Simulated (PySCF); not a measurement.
Cl$_{2}$Sc (SMILES [Cl][Sc+][Cl]), charge +1, singlet, geometry from GFN2-xTB (such geometries of metal compounds can be far from the true shape) (the multiplicity is a formal guess); SVWN5/pcseg-1 (PySCF).

Starting point, a job that works:

PySCF was given this input:
```python
from pyscf import gto, scf, dft

mol = gto.Mole()
mol.atom = '''
Sc
Cl 1 2.240749
Cl 1 2.240749 2 129.525650
'''
mol.basis = 'pcseg-1'
mol.charge = 1
mol.verbose = 4
mol.build()

mf = dft.RKS(mol)
mf.xc = 'lda,vwn'
mf.kernel()
```

It converges to -1675.96946 Eh.

Edit:
```diff
 mol.basis = 'pcseg-1'
-mol.charge = 1
 mol.build()
```

Problem. Predict the outcome of the edited job.

Solution. The charge was left out. The program stops before any SCF cycle: `RuntimeError: Electron number 55 and spin 0 are not consistent`.

Edit:
```diff
 Cl 1 2.240749
-Cl 1 2.240749 2 129.525650
+Cl 1 2.240749 2 2.260649
 '''
```

Problem. What does the program do after this edit?

Solution. The angle in row 3 of the Z-matrix is in radians. The run ends without an error, but with the wrong result: -663.98727 Eh against -1675.96946 Eh for the correct input (1011.98 Eh). Signs: nuclear repulsion 1898.53 Eh in place of 206.35 Eh.

Edit:
```diff
 mol.charge = 1
+mol.max_memory = 4
 mol.build()
```

Problem. What does the program do after this edit?

Solution. max_memory was typed in GB, but PySCF reads MB. The program accepts it and gives the same energy as the correct input, -1675.96946 Eh, but the run is slower: 29.2 s against 5.15 s (rough timings, on shared cores).

Edit:
```diff
 mol.charge = 1
+mol.spin = 1
 mol.build()
```

Problem. What happens when this is run?

Solution. spin was given the multiplicity 2S+1, but PySCF reads 2S. The program stops before any SCF cycle: `RuntimeError: Electron number 54 and spin 1 are not consistent`.
